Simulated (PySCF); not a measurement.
**How methods differ on the ionisation energy of At⁺**

At⁺ [Xe] 4f14 5d10 6s2 6p4 (3P) → At²⁺ [Xe] 4f14 5d10 6s2 6p3 (4S), as a difference of total energies. Computed with PySCF 2.14 in aug-cc-pVQZ-PP with ECP60MDF (7s7p5d3f2g, 92 functions), with a scalar-relativistic core potential. Correlated levels: valence: 5s2 5p6 5d10 frozen. The calculations carry no spin-orbit coupling.

| method | ionisation energy (eV) |
| --- | --- |
| UHF | 16.641 |
| LDA | 18.063 |
| PBE | 17.720 |
| PBE0 | 17.721 |
| r2SCAN | 17.673 |
| B3LYP | 17.919 |
| TPSS | 17.689 |
| BP86 | 17.915 |
| r2SCANh | 17.686 |
| MP2 (valence) | 17.374 |
| SCS-MP2 (valence) | 17.456 |

**Question.** How much does correlation contribute at MP2 (valence)?

**Answer.** 17.374 − (16.641) = 0.733 eV, measured against UHF.

Spin-orbit coupling is strong in these open shells (close to jj coupling). The scalar numbers leave it out and a first-order estimate fails, so it can dominate the gap to the real levels.

Errors of the correlated levels include the incompleteness of this basis and the frozen core.

For comparison: 17.88 ± 0.02 eV (semi-empirical (NIST evaluation); NIST Atomic Spectra Database, ionization energies).
